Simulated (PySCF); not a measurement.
A made-up structure of C2H3NSi, singlet:

C1  (0.421, -0.388, 0.135)
C2  (0.671, 0.748, -0.438)
N3  (0.963, 1.795, -0.974)
Si4  (-0.736, -1.306, 0.714)
H5  (1.207, 2.677, -1.425)
H6  (-2.187, -0.993, 0.740)
H7  (-0.353, -2.606, 1.289)
(Å)

It is relaxed with PBE-D4/def2-SVP and then PBE0-D4/def2-TZVP (PySCF 2.14 with density fitting (its default auxiliary sets; JK sets also for MP2 and CCSD(T))). Atoms count as bonded within 1.22 times the sum of their covalent radii (H–H: 0.88 Å). The end point is not checked to be a true minimum.

Task: Does its bonding change? (Judge from chemistry; the calculation decides.)

Result: Computed: No: no bond forms or breaks.

Where it ends: The first stage lowers the energy by 0.76 eV in 28 steps. It ends as C₂H₃NSi (N=C=C=[SiH2]):
| atom | x (Å) | y (Å) | z (Å) |
| --- | --- | --- | --- |
| C1 | -0.1078 | -0.0008 | 0.0149 |
| C2 | 0.2613 | 1.0826 | -0.5492 |
| N3 | 0.4973 | 2.1552 | -1.0912 |
| Si4 | -0.5638 | -1.4237 | 0.7508 |
| H5 | 1.4624 | 2.3714 | -1.3154 |
| H6 | -1.9660 | -1.7509 | 1.0830 |
| H7 | 0.3984 | -2.4781 | 1.1338 |

For scale, one of the runs: PBE0-D4/def2-TZVP relaxation, 148 basis functions, launched by `OMP_NUM_THREADS=2 python run.py`. The run took 82 s on 2 CPU threads of an AMD EPYC 7B13 (shared host), with 1.4 GiB of host memory at its peak.
